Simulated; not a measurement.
All-electron atom: Fe4+ in [Ar] 3d4 (the NIST ground configuration).

All-electron calculation, non-relativistic Kohn-Sham, PBEsol, spin-polarised, spherical densities, point nucleus; open shells are filled with parallel spins first. Program: a radial shooting solver on a logarithmic mesh with Libxc functionals.

Energy parts (Ry):
| part | energy |
|---|---|
| total | -2516.37621 |
| kinetic | 2514.38943 |
| electron-nucleus | -5894.09614 |
| Hartree | 968.18589 |
| exchange-correlation | -104.85539 |

Orbitals (lengths in bohr, moments of r in powers of bohr):
orbital  occ.  eigenvalue (Ry)     <r^2>
1s down     1        -513.4828  0.004697
1s up       1        -513.4825  0.004697
2s up       1        -63.78281   0.08633
2s down     1        -63.59551   0.08596
2p up       3        -55.66178   0.06905
2p down     3        -55.52164   0.06868
3s up       1        -11.17228    0.7398
3s down     1        -10.78973    0.7469
3p up       3         -8.76987    0.8063
3p down     3         -8.39206    0.8186
3d up       4         -4.82370     1.015
3d down     0         -4.45212     1.071
4s up       0         -3.21853     4.853
4s down     0         -3.06494     5.018
4p up       0         -2.62239     5.980

The highest occupied level is 3d up at -65.630 eV. The spin density at the nucleus is -1.032 e/bohr^3 (1s -0.043, 2s -2.122, 3s 1.133), a Fermi contact field of -54.1 T. For comparison, the ionisation energy in NIST's Atomic Spectra Database is 75.0 eV (semi-empirical). In exact Kohn-Sham theory the highest level is minus the ionisation energy, but local and semilocal functionals leave it too shallow, through self-interaction and a potential that decays too fast; potentials with the right tail come closer. Virial ratio -V/T = 2.00079. Spin moment in Bohr magnetons: 4.

Cost: the calculation behind this took 0.16 s (wall time) on one thread (processor not recorded).
